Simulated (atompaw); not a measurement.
Logarithmic derivatives: Pu (Z = 94), PAW (atompaw)

Pu (Z = 94), PAW, made with atompaw 4.2.0.5 (PBEsol, scalar-relativistic). Core [Xe] 4f14 5d10, reference 5f6 6s2 6p6 6d0 7s2 7p0. Waves: 6s (bound): rc 2.35 bohr; 7s (bound): rc 2.05 bohr; 6p (bound): rc 2.40 bohr; 7p (bound, empty): rc 3.00 bohr; 6d (bound, empty): rc 3.00 bohr; 6d channel at 1.5 Ry: rc 3.00 bohr; 5f (bound): rc 3.00 bohr; 5f channel at 0.45 Ry: rc 3.00 bohr. Local part: troulliermartins scheme with l = 4 at 1 Ry, radius 2.20 bohr. Core correction: smooth core density matched at 1.70 bohr. Augmentation charge: sinc compensation charge, radius 2.70 bohr; PAW radius 3.00 bohr; waves and projectors: custom polynom2 7 10 vanderbiltortho.

The phase is arctan(r·u′/u) with u = r·R(r), unwrapped; energies in Ry, scanned from -6 to 5 Ry. A pole is an energy at which the radial function vanishes at the test radius. The pseudo phase is shifted by a multiple of π to meet the all-electron one at the reference energy, and phase errors are pseudo minus all-electron; the curves can meet again beyond the range given. Levels narrower than the energy grid can be missing from the lists of poles.

| channel | radius (bohr) | reference energy (Ry) | poles, all-electron | poles, pseudo | unbroken range about the reference energy with phases within 0.05 rad | phase error 1 Ry above the reference energy (rad) |
| --- | --- | --- | --- | --- | --- | --- |
| s | 3.01 | -0.29 | -3.56, 2.39 | -3.56, 2.42 | the whole range | +0.001 |
| p | 3.01 | -0.07 | -1.43, 4.20 | -1.43, 1.03 | below 0.4 | -1.975 |
| d | 3.01 | -0.10 | 0.95 | 0.95, 4.04 | below 2.7 | -0.000 |
| f | 3.01 | -0.15 | -0.04, 3.97 | -0.04 | below 1.4 | +0.002 |

Note: ghost state, extra bound levels that the all-electron valence spectrum of the same l lacks: s at -86.1 eV. A true bound ghost makes a file unfit for plane-wave use.

Phases in the f channel:

```tsv
E (Ry)	all-electron	pseudo
-6.00	1.441	1.444
-5.52	1.436	1.439
-5.04	1.430	1.434
-4.56	1.424	1.427
-4.08	1.416	1.420
-3.60	1.407	1.411
-3.12	1.397	1.401
-2.64	1.384	1.388
-2.16	1.367	1.371
-1.68	1.345	1.349
-1.20	1.311	1.314
-0.72	1.244	1.246
-0.24	0.468	0.470
0.24	-1.796	-1.796
0.72	-1.952	-1.951
1.20	-2.203	-2.187
1.68	-2.988	-2.830
2.16	-4.092	-3.889
2.64	-4.450	-4.327
3.12	-4.590	-4.494
3.60	-4.668	-4.579
4.08	-4.724	-4.631
4.56	-4.771	-4.668
```

The phases are scanned on a grid, which can step over a narrow ghost, so a range of agreement may be shorter than given.

The atompaw run behind this took 16 s of wall time on one thread (processor not recorded).
